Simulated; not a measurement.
Charge is removed step by step from the 6p down level of Cn, starting from [Hg] 5f14 6p(up 3, down 3) 6d10 7s2. Calculated with a radial shooting solver on a logarithmic mesh with Libxc functionals: non-relativistic Kohn-Sham, r2SCAN, spin-polarised, spherical densities, point nucleus; meta-GGA in the generalised Kohn-Sham scheme; relativity is left out, which matters for an element this heavy.

| removed (e) | E - E(0) (eV) | eigenvalue (eV) | E minus straight line (eV) |
|---|---|---|---|
| 0 | 0.000 | -54.134 | 0.000 |
| 0.1 | 5.469 | -55.247 | -0.524 |
| 0.2 | 11.050 | -56.379 | -0.935 |
| 0.3 | 16.745 | -57.527 | -1.233 |
| 0.4 | 22.556 | -58.690 | -1.414 |
| 0.5 | 28.484 | -59.868 | -1.479 |
| 0.6 | 34.530 | -61.060 | -1.426 |
| 0.7 | 40.696 | -62.265 | -1.252 |
| 0.8 | 46.983 | -63.482 | -0.957 |
| 0.9 | 53.393 | -64.711 | -0.540 |
| 1 | 59.926 | -65.951 | 0.000 |

Removing the whole electron costs 59.926 eV by Delta-SCF, against 54.134 eV from minus the eigenvalue at the starting occupation. Slater's transition state (half an electron removed) gives 59.868 eV. Integrating minus the eigenvalue over the occupation (Janak's theorem) gives 59.926 eV. The mean slope of the eigenvalue, de/dn, is 11.8 eV per electron.

Run times: 11 timed runs behind this took 0.34 to 0.37 s of wall time each (median 0.37 s), on one thread (processor not recorded).
